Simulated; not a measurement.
Name a neutral molecule of C, Si, Sn and H with HOMO–LUMO gap (B3LYP/def2-TZVPP) between 6.15 and 6.45 eV and size of the dipole moment (ωB97M-V/def2-TZVPP) between 1.05 and 1.35 D (PBE0-D4/def2-TZVP geometry).

`C=C[SiH2][SnH3]` (6.25 eV, 1.11 D). Other molecules can fit too; these were computed, each in one conformer that needn't be the lowest.

B3LYP here is the variant with VWN-RPA as its local correlation; programs differ in this.

Wall time of a run on this molecule: PBE0-D4/def2-TZVP relaxation, 23 s. It ran on 4 threads of Intel Xeon 6975P-C. Shared host; development build.
